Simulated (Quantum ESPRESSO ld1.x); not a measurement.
Cf56+, configuration [Kr] 4d6 (the NIST ground configuration). Calculated with ld1.x of Quantum ESPRESSO 7.5: scalar-relativistic Kohn-Sham, revPBE, spin-unpolarised, spherical densities, point nucleus.

Unscreened Slater integrals over Kohn-Sham orbitals (cm^-1).

| integral | value |
|---|---|
| F0(4d,4d) | 692500 |
| F2(4d,4d) | 351550 |
| F4(4d,4d) | 239830 |
| F0(4d,4p) | 689610 |
| F2(4d,4p) | 351360 |
| G1(4d,4p) | 435410 |
| G3(4d,4p) | 279610 |
| F0(4d,4s) | 709630 |
| G2(4d,4s) | 352550 |
| F0(4d,3d) | 884300 |
| F2(4d,3d) | 268080 |
| F4(4d,3d) | 135990 |
| G0(4d,3d) | 83977 |
| G2(4d,3d) | 108900 |
| G4(4d,3d) | 86371 |
| F0(4p,4p) | 689000 |
| F2(4p,4p) | 356830 |
| F0(4p,4s) | 708300 |
| G1(4p,4s) | 470560 |
| F0(4p,3d) | 871460 |
| F2(4p,3d) | 254590 |
| G1(4p,3d) | 81780 |
| G3(4p,3d) | 83353 |
| F0(4s,4s) | 730430 |
| F0(4s,3d) | 909960 |
| G2(4s,3d) | 91014 |
| F0(3d,3d) | 1579000 |
| F2(3d,3d) | 809410 |
| F4(3d,3d) | 521950 |

Derived for the open shells (J is the average intra-shell exchange parameter used in DFT+U). 4d: Racah B = F2/49 - 5 F4/441 = 4455 cm^-1, C = 35 F4/441 = 19030 cm^-1, C/B = 4.27, F4/F2 = 0.682, J = (F2 + F4)/14 = 42240 cm^-1.

The calculation behind this took 0.78 s of wall time on one thread of Intel Xeon at 2.6 GHz. The host was shared with other jobs.
